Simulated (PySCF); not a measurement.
## How methods differ on the excitation energy of At

At [Xe] 4f14 5d10 6s2 6p5 (2P) → At [Xe] 4f14 5d10 6s2 6p4 7s1, s spin flipped, as a difference of total energies. All numbers are calculated (PySCF 2.14, a scalar-relativistic core potential, in aug-cc-pVQZ-PP with one added diffuse shell each of s, p, d, f, g type with ECP60MDF (8s8p6d4f3g, 117 functions)). Correlated levels: valence: 5s2 5p6 5d10 frozen. The calculations carry no spin-orbit coupling.

```
           method  excitation energy (eV)
              UHF                   5.771
              LDA                   6.416
              PBE                   6.264
          r2SCANh                   6.295
            TPSSh                   6.427
           M06-2X                   5.756
    MP2 (valence)                   6.282
SCS-MP2 (valence)                   6.320
```

Question: Estimate what r2SCAN gives.

Answer: 6.283 eV, closest to MP2 (valence) among the rows shown.

Question: Estimate what PBE0 gives.

Answer: 6.349 eV, closest to SCS-MP2 (valence) among the rows shown.

Spin-orbit coupling is strong in these open shells (close to jj coupling). The scalar numbers leave it out and a first-order estimate fails, so it can dominate the gap to the real levels.

The upper determinant mixes two multiplicities, so it lies between the two terms.

The promoted electron is Rydberg-like, and one or two diffuse shells describe it only roughly, which tends to raise the upper state.
